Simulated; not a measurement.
Calculated with an electronic-structure code (gas phase, PBE0-D4/def2-TZVP geometries, no zero-point term in ΔE). CBS: MP2 limit from def2 TZ/QZ plus the TZ coupled-cluster correction, frozen cores. DFT in def2-TZVPP. One conformer a species, not always the lowest.

Consider the redistribution: `C=COBO` + `B[SiH2]B` → `B[SiH2]BO` + `BOC=C`.

Problem. Is it downhill or uphill in electronic energy at CCSD(T)/CBS, and by how much? (Estimate.)

Solution. The program gave: Downhill: ΔE = -13.9 kJ/mol.

Problem. What do these levels give: LDA (SPW92), PBE-D4, ωB97M-V, PBE0, LC-ωPBE, SCS-MP2/def2-QZVPP? (Best estimate.)

Solution. Computed: LDA (SPW92) -20.1, PBE-D4 -20.7, ωB97M-V -14.6, PBE0 -15.8, LC-ωPBE -14.4, SCS-MP2/def2-QZVPP -14.2 kJ/mol.

Problem. What do rigid-rotor, harmonic-oscillator terms from PBE0-D4/def2-TZVP frequencies (298.15 K, 1 bar) make of the CCSD(T)/CBS value? (Estimate.)

Solution. The calculation gave: ΔZPE = +3.2 kJ/mol, ΔH = -11.4 kJ/mol, ΔS = 4 J/(mol·K), ΔG = -12.7 kJ/mol. Modes under 50 cm⁻¹ make the entropy rough.

Largest T1 diagnostic among the species: 0.016.

In def2-TZVPP, CCSD(T) changes the Hartree–Fock value by −9.9 kJ/mol (the triples alone add −2.4 kJ/mol) and MP2 changes it by −10.3 kJ/mol. At CCSD(T), def2-SVP lies −4.4 kJ/mol from the extrapolated value and def2-TZVPP −0.0 kJ/mol.

Wall times of runs on species here (9 to 10 atoms): CCSD(T)/def2-SVP single point (4 runs), 1.1 to 6 s each; PBE0-D4/def2-TZVP vibrational analysis (4 runs), 33 s to 2.6 min each. They ran on 2 to 4 threads of various Arm Neoverse and Intel Xeon processors (where recorded). Some hosts were shared, so the times are rough. The program was a development build.
